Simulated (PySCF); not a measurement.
# Telling isomers of C₇H₁₀O apart by NMR

PySCF 2.14 calculation with shielding tensors at PBE0/pcSseg-1 (GIAO) and GFN2-xTB geometry; equivalent nuclei averaged, one computed conformer, no solvent, non-relativistic Hamiltonian.

Scale: ¹H (31.72 ppm), ¹³C (186.93 ppm) vs TMS (reference shieldings calculated alike). Where no couplings were computed, multiplicities follow the n + 1 count of equivalent neighbours, and m marks all less simple cases (inequivalent or close neighbours, rings, F or P nearby). Shifts are as computed. Against solution values, carbons near 30 ppm lie about +3 ppm off and those near 130 ppm about +5 ppm. Of 1211 compounds with measured shifts, 218 miss one by over three times the rms of a fit or turn the order of signals round; such compounds aren't used in these exercises. OH and NH positions are gas-phase values without hydrogen bonding to other molecules.

(1) Tabulate the signals of `C=C/C=C\C=C\CO`, `O=C1C[C@@H]2CC[C@H]1C2`, `C#C/C(=C/CC)CO`, `C=C[C@@H]1[C@H]2CO[C@@H]1C2`, `C=C(CC1=CC1)OC` and their relative energies.

(2) What is the quickest way to tell C=C/C=C\C=C\CO from C=C(CC1=CC1)OC?

(3) What is the quickest way to tell O=C1C[C@@H]2CC[C@H]1C2 from C=C(CC1=CC1)OC?

(4) What is the quickest way to tell C=C/C=C\C=C\CO from C=C[C@@H]1[C@H]2CO[C@@H]1C2?

Results:

(1) 
```json
{"SMILES": "C=C/C=C\\C=C\\CO", "carbon types": "5×CH 2×CH2", "δC": "145.7, 139.7, 137.1, 136.7, 128.3, 125.5, 68.4", "δH": "7.20 (m, 1H), 7.12 (m, 1H), 6.27 (m, 1H), 6.17 (m, 1H), 6.05 (m, 1H), 5.54 (m, 1H), 5.50 (m, 1H), 4.69 (d, 2H), 0.27 (br s, 1H)", "E rel. (kcal/mol)": "45.9"}
{"SMILES": "O=C1C[C@@H]2CC[C@H]1C2", "carbon types": "1×C 2×CH 4×CH2", "δC": "219.8, 52.6, 47.5, 39.1, 38.3, 30.6, 27.1", "δH": "2.45 (m, 1H), 2.32 (m, 1H), 2.10 (m, 1H), 1.86 (m, 1H), 1.84 (m, 1H), 1.76 (m, 1H), 1.55 (m, 1H), 1.48 (m, 1H), 1.41 (m, 1H), 1.38 (m, 1H)", "E rel. (kcal/mol)": "0.0"}
{"SMILES": "C#C/C(=C/CC)CO", "carbon types": "2×C 2×CH 2×CH2 1×CH3", "δC": "157.5, 127.3, 91.0, 84.9, 66.1, 27.0, 16.4", "δH": "6.73 (t, 1H), 4.46 (s, 2H), 2.59 (s, 1H), 2.43 (m, 2H), 1.03 (t, 3H), 0.81 (br s, 1H)", "E rel. (kcal/mol)": "66.5"}
{"SMILES": "C=C[C@@H]1[C@H]2CO[C@@H]1C2", "carbon types": "4×CH 3×CH2", "δC": "145.1, 124.2, 86.7, 73.0, 63.5, 44.7, 38.4", "δH": "6.30 (m, 1H), 5.57 (m, 1H), 5.46 (m, 1H), 4.12 (m, 1H), 3.98 (m, 1H), 3.97 (m, 1H), 2.59 (m, 1H), 2.43 (m, 1H), 2.29 (m, 1H), 1.58 (m, 1H)", "E rel. (kcal/mol)": "52.8"}
{"SMILES": "C=C(CC1=CC1)OC", "carbon types": "2×C 1×CH 3×CH2 1×CH3", "δC": "171.1, 130.4, 106.6, 84.5, 56.2, 40.1, 10.4", "δH": "6.58 (t, 1H), 4.11 (br s, 1H), 3.94 (br s, 1H), 3.74 (s, 3H), 3.29 (s, 2H), 1.03 (m, 2H)", "E rel. (kcal/mol)": "83.1"}
```

Energies are electronic energies at PBE0/pcSseg-1 on these geometries, without zero-point or thermal terms, each for the one conformer computed, which needn't be the lowest.

(2) Both give the same number of carbon signals, but DEPT or the intensities differ. The first has a terminal =CH2 carbon at 125.5 ppm, the second an alkene carbon bearing oxygen (C) at 171.1 ppm. Their most deshielded carbons lie at 145.7 and 171.1 ppm. In the proton spectra the most deshielded non-exchanging signals are 7.20 (m, 1H) and 6.58 (t, 1H).

(3) Both give the same number of carbon signals, but DEPT or the intensities differ. The first has an sp3 CH in a ring at 38.3 ppm, the second a fully substituted alkene carbon (C) at 130.4 ppm. Their most deshielded carbons lie at 219.8 and 171.1 ppm. In the proton spectra the most deshielded non-exchanging signals are 2.45 (m, 1H) and 6.58 (t, 1H).

(4) Both give the same number of carbon signals, but DEPT or the intensities differ. The first has an alkene CH at 128.3 ppm, the second an allylic sp3 CH at 63.5 ppm. Their most deshielded carbons lie at 145.7 and 145.1 ppm. In the proton spectra the most deshielded non-exchanging signals are 7.20 (m, 1H) and 6.30 (m, 1H).

Timing: 5 timed runs behind this (PBE0/pcSseg-1 NMR shielding; inputs of 18 atoms) needed 20 to 69 s of wall time each (median 47 s), on one thread of Arm Neoverse V1 or Arm Neoverse V2 (where recorded). Some hosts were shared with other jobs, which can slow a run.
